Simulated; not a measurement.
Which is lower?

The two ends of one reaction step of C2H8MgS, singlet (PBE0-D4/def2-TZVP).

A:

```xyz
12
angstrom
Mg 0.0701 -0.5812 -1.1803
C 0.5502 1.2514 1.1516
C -1.4524 -1.6239 -0.2301
H 0.3731 1.8553 0.2587
S 1.6662 0.2959 -2.5969
H -0.3045 0.6050 1.3573
H 0.6913 1.9246 1.9966
H 1.4589 0.6571 1.0314
H -1.1050 -2.0872 0.6992
H -2.2906 -0.9686 0.0284
H -1.8517 -2.4248 -0.8598
H 2.1946 1.0963 -1.6557
```

B:

```tsv
atom	x (Å)	y (Å)	z (Å)
Mg1	-0.3455	-0.0740	0.3655
C2	0.4114	1.2813	1.7793
C3	-1.3477	-1.6984	-0.5101
H4	2.0858	1.1789	-1.3762
S5	0.8766	0.9461	-1.9118
H6	-0.0225	1.1463	2.7761
H7	0.2225	2.3236	1.4943
H8	1.4980	1.1845	1.8980
H9	-2.0082	-2.2222	0.1894
H10	-1.9715	-1.3897	-1.3580
H11	-0.6478	-2.4494	-0.8976
H12	1.2490	-0.2270	-2.4485
```

Computed with an electronic-structure code (basis: def2-TZVPP); correlated methods freeze the cores. The outer core shell of Li, Na, Mg and K is correlated. The def2 sets are not built for correlating such inner shells, so the correlated values are less sure here. B3LYP uses VWN-RPA correlation.

(1) Which structure is lower at CCSD(T), and by how much? (To be estimated.)

The T1 diagnostic stays at or below 0.009.

Answers

(1) The calculation gives: A, by 1.379 eV (electronic energy, against the other). By their contacts, A is a complex of CH₄MgS ([CH3][Mg][SH]) + CH₄ and B is C₂H₈MgS ([CH3][Mg]([CH3])[SH2]).

All methods give the same order:

```tsv
method	E(B) − E(A) (eV)
SPW92	1.309
PBE-D4	1.364
BLYP-D4	1.368
r2SCAN-D4	1.439
B97M-V	1.438
PBE0-D4	1.408
B3LYP-D4	1.403
r2SCAN0-D4	1.457
BHLYP-D4	1.452
CAM-B3LYP-D4	1.393
wB97X-V	1.398
wB97M-V	1.384
B2PLYP	1.417
PBE-QIDH	1.431
RPA on PBE	1.309
HF	1.554
MP2	1.411
CCSD	1.394
CCSD(T)	1.379
```

Labels in which every atom is bracketed show which atoms are joined, not bond orders.

For scale, one of the runs: CCSD(T)/def2-TZVPP, 248 basis functions, launched by `dft run in.yaml --threads 4 --pin off --events-out ev --progress --plain --max-ram 9574MiB`. Time: 110 s of wall clock on 4 CPU threads of a Oxide Virtual Turin-like; the host was shared. Peak host memory: 5.5 GiB.
